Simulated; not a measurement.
Isoelectronic series with 1 electrons, each ion in its NIST ground configuration. All-electron calculation, Dirac Kohn-Sham, PBE, spin-unpolarised, spherical densities, point nucleus. Program: a radial shooting solver on a logarithmic mesh with Libxc functionals. Total energies (hartree) and orbital eigenvalues (eV):

ion    configuration  E (hartree)      1s1/2
H                1s1     -0.45893    -6.4927
C5+              1s1    -17.67741  -441.6596
S15+             1s1   -127.52067  -3363.271
Sc20+            1s1   -220.59584  -5861.846
Fe25+            1s1   -339.58634  -9065.175
Ga30+            1s1   -484.99880  -12986.93
Kr35+            1s1   -657.47032  -17644.30
Nb40+            1s1   -857.78331  -23058.46
Pd45+            1s1  -1086.88480  -29255.00
Sb50+            1s1  -1345.91132  -36264.68
Ba55+            1s1   -1636.2212  -44124.24
Pm60+            1s1   -1959.4365  -52877.58
Dy65+            1s1   -2317.4979  -62577.23
Lu70+            1s1   -2712.7386  -73286.32
Os75+            1s1   -3147.9827  -85081.29
Tl80+            1s1   -3626.6823  -98055.53
Rn85+            1s1   -4153.1107  -112324.7
Pa90+            1s1   -4732.6425  -128034.1

Run times: 18 timed runs behind this needed 0.03 to 5.3 s of wall time each (median 0.04 s), on one thread of Arm Neoverse N1. The hosts were shared with other jobs.
